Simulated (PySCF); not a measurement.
Two-component Hartree-Fock for Cf(80+) (californium, charge +80)

Start: [Ar]. Calculated with PySCF 2.14 in an even-tempered Gaussian basis (17 s from 33 bohr⁻², ratio 2.4; 15 p from 43 bohr⁻², ratio 2.4; 4 d from 150 bohr⁻², ratio 2.6; 4 f from 230 bohr⁻², ratio 2.6): generalised Hartree-Fock with the X2C-1e Hamiltonian and a Gaussian nucleus; one run each with spin-orbit coupling (SO) switched off, then screened by Boettger's factors.

| spinor shell | electrons | ε, spin-free (eV) | ε, screened SO (eV) | weight of nominal j (screened SO) | rms radius, screened SO (bohr) |
| --- | --- | --- | --- | --- | --- |
| 1s1/2 | 2 | -143180.0 | -143069.3 | 1.000 | 0.0138 |
| 2s1/2 | 2 | -33329.0 | -33296.0 | 1.000 | 0.0556 |
| 2p1/2 | 2 | -28460.2 | -32456.5 | 1.000 | 0.0462 |
| 3s1/2 | 2 | -13084.2 | -13074.5 | 1.000 | 0.136 |
| 3p1/2 | 2 | -11675.3 | -12732.8 | 1.000 | 0.128 |
| 3p3/2 | 4 | -11675.3 | -11306.2 | 1.000 | 0.145 |

(1) Where does 2p3/2 lie, and what is the 2p spin-orbit splitting (screened SO)?

| quantity | spin-free | screened SO |
| --- | --- | --- |
| E (hartree) | -24705.14564 | -24831.79066 |
| M_J | 0 | 0 |
| ⟨J²⟩ | 0.000 | 0.000 |
| ⟨L²⟩ | 0.000 | 0.213 |
| ⟨S²⟩ | 0.000 | 0.213 |

Breit and QED terms are absent; they matter most for the inner s and p1/2 levels.

Densities and radii are taken from the X2C orbitals without a picture-change correction, which distorts them close to the nucleus.

Without spin-orbit coupling the j labels of p, d and f shells carry no meaning; the spin-free column gives the mean over the occupied spinors of each nl shell.

## Answers

(1) At -27115.0 eV, 5341.5 eV above 2p1/2.
